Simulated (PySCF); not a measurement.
**Spinor energies of Rn⁷⁷⁺ (radon, charge +77)**

Start: [He] 2s2 2p5; 2p1/2 filled at m_j = +1/2; 2p3/2 filled at m_j = -3/2, -1/2, +1/2, +3/2. Calculated with PySCF 2.14 in an even-tempered Gaussian basis (16 s from 69 bohr⁻², ratio 2.4; 13 p from 90 bohr⁻², ratio 2.4; 5 d from 300 bohr⁻², ratio 2.6; 4 f from 460 bohr⁻², ratio 2.6): generalised Hartree-Fock with the X2C-1e Hamiltonian and a Gaussian nucleus; one run each with spin-orbit coupling (SO) screened by Boettger's factors, then bare. This is a chosen level, not necessarily the ground level.

| spinor shell | electrons | ε, screened SO (eV) | ε, bare SO (eV) | weight of nominal j (bare SO) | rms radius, bare SO (bohr) |
| --- | --- | --- | --- | --- | --- |
| 1s1/2 | 2 | -107138.6 | -107138.5 | 1.000 | 0.0169 |
| 2s1/2 | 2 | -25643.6 | -25643.7 | 1.000 | 0.0669 |
| 2p1/2 | 1 | -25127.8 | -25192.4 | 1.000 | 0.0559 |
| 2p3/2 | 4 | -22224.8 | -22208.2 | 1.000 | 0.0644 |

| quantity | screened SO | bare SO |
| --- | --- | --- |
| E (hartree) | -14623.22250 | -14623.12886 |
| M_J | 1/2 | 1/2 |
| ⟨J²⟩ | 0.750 | 0.750 |
| ⟨L²⟩ | 2.035 | 2.036 |
| ⟨S²⟩ | 0.785 | 0.786 |

Each row is a mean over spinors that exchange with the open shell spreads, by up to 25.219 eV (2p3/2).

Breit and QED terms are absent; they matter most for the inner s and p1/2 levels.

Densities and radii are taken from the X2C orbitals without a picture-change correction, which distorts them close to the nucleus.
